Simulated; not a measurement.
Consider the isomerisation: `C=[CH][GeH2][OH]` → `[GeH3][CH]1CO1`.

Computed with an electronic-structure code on PBE0-D4/def2-TZVP structures; ΔE is electronic, products minus reactants. CCSD(T)/CBS adds triple-zeta CCSD(T) − MP2 to the extrapolated MP2 energy (def2 sets, frozen cores). Functionals use def2-TZVPP. B3LYP here is the variant with VWN-RPA as its local correlation; programs differ in this. For Ge outer-core shells are correlated without core-valence functions, which leaves a few kJ/mol of doubt a bond. Scalar relativity is left out up to krypton. One conformer a species, not always the lowest.

(1) Is it downhill or uphill in electronic energy at CCSD(T)/CBS, and by how much? (Estimate.)

(2) What do these levels give: PBE-D4, ωB97X-V, PBE, PBE0, B3LYP, MP2/def2-TZVPP, SCS-MP2/def2-TZVPP, CCSD/def2-TZVPP, CCSD(T)/def2-TZVPP, HF/def2-QZVPP, MP2/def2-QZVPP, SCS-MP2/def2-QZVPP? (Estimate.)

Largest T1 diagnostic among the species: 0.012.

## Answers

(1) The program gave: Uphill: ΔE = +165.3 kJ/mol.

(2) The calculation gave: PBE-D4 136.3, ωB97X-V 142.7, PBE 135.5, PBE0 139.3, B3LYP 159.9, MP2/def2-TZVPP 162.9, SCS-MP2/def2-TZVPP 164.2, CCSD/def2-TZVPP 164.3, CCSD(T)/def2-TZVPP 163.3, HF/def2-QZVPP 179.5, MP2/def2-QZVPP 164.0, SCS-MP2/def2-QZVPP 165.9 kJ/mol.

From PBE to PBE0 (25 % exact exchange), in def2-TZVPP and without D4, ΔE moves by +3.7 kJ/mol. In def2-TZVPP, CCSD(T) changes the Hartree–Fock value by −16.3 kJ/mol (the triples alone add −1.1 kJ/mol) and MP2 changes it by −16.7 kJ/mol.

Wall-clock times of runs on species here (10 atoms): PBE-D4/def2-TZVPP single point (2 runs), 1.5 to 1.9 s each; wB97X-V/def2-TZVPP single point (2 runs), 4 to 6 s each; MP2/def2-QZVPP single point (2 runs), 13 to 17 s each; CCSD(T)/def2-TZVPP single point (2 runs), 62 s to 1.8 min each. They ran on 4 threads of Arm Neoverse V2 or Intel Xeon Platinum 8488C. The hosts were shared, and the program was a development build.
